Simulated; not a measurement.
Values are calculated unless marked as measured or tabulated.
The actinium ion Ac2+, configuration [Hg] 6p5 7s2 (not the ground configuration). Level of theory: scalar-relativistic Kohn-Sham, PBE, spin-unpolarised, spherical densities, point nucleus (a radial shooting solver on a logarithmic mesh with Libxc functionals).

Radial electron density D(r) = 4 pi r^2 rho(r):

```
   r/bohr * D(r) (the largest magnitude, 169, reaches the edge; | marks zero)
0.0005655 |  *
0.0007788 |   *
 0.001072 |      *
 0.001477 |         *
 0.002034 |              *
 0.002801 |                    *
 0.003857 |                           *
 0.005312 |                                  *
 0.007374 |                                       *
  0.01016 |                                        *
  0.01398 |                                     *
  0.01926 |                                    *
  0.02652 |                                         *
  0.03652 |                                                    *
   0.0503 |                                                      *
  0.06927 |                                             *
  0.09539 |                                               *
   0.1314 |                                                    *
   0.1809 |                                     *
   0.2491 |                                 *
   0.3431 |                                   *
   0.4725 |                  *
   0.6507 |           *
    0.896 |        *
    1.244 |   *
    1.713 | *
    2.359 |*
    3.249 *
    4.474 *
    6.161 *
    8.484 *
```

D(r) has 4 maxima, at r = 0.00915, 0.0443, 0.123, 0.309 bohr, and minima at 0.0182, 0.0787, 0.219 bohr, inside which lie 1.85, 10.92, 30.01 electrons.

Timing: the calculation behind this took 0.21 s on one thread (processor not recorded).
